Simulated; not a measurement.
All-electron atom: V IV in [Ne] 3s2 3p(1/2: 1, 3/2: 4) 3d(3/2: 3, 5/2: 0) (not the ground configuration). Calculated with a radial shooting solver on a logarithmic mesh with Libxc functionals: Dirac Kohn-Sham, relativistic LDA (MacDonald-Vosko exchange, VWN5 correlation), spin-unpolarised, spherical densities, finite nucleus; Fermi nuclear charge, rms radius 3.6002 fm.

Radial electron density D(r) = 4 pi r^2 rho(r):

```
   r/bohr * D(r) (the largest magnitude, 29.5, reaches the edge; | marks zero)
 0.004485 |  *
 0.005701 |    *
 0.007247 |       *
 0.009213 |          *
  0.01171 |               *
  0.01501 |                     *
  0.01908 |                             *
  0.02426 |                                     *
  0.03083 |                                            *
   0.0392 |                                                 *
  0.04983 |                                                  *
  0.06335 |                                              *
  0.08053 |                                         *
   0.1024 |                                      *
   0.1301 |                                         *
   0.1654 |                                                 *
   0.2103 |                                                      *
   0.2674 |                                                 *
   0.3399 |                                   *
   0.4321 |                    *
   0.5493 |                *
   0.7039 |                   *
   0.8948 |                   *
    1.138 |              *
    1.446 |       *
    1.838 |  *
    2.337 |*
    2.971 *
    3.777 *
```

D(r) has 3 maxima, at r = 0.0460, 0.215, 0.806 bohr, and minima at 0.104, 0.541 bohr, inside which lie 2.14, 10.58 electrons.

Timing: the calculation behind this took 0.11 s of wall time on one thread (processor not recorded).
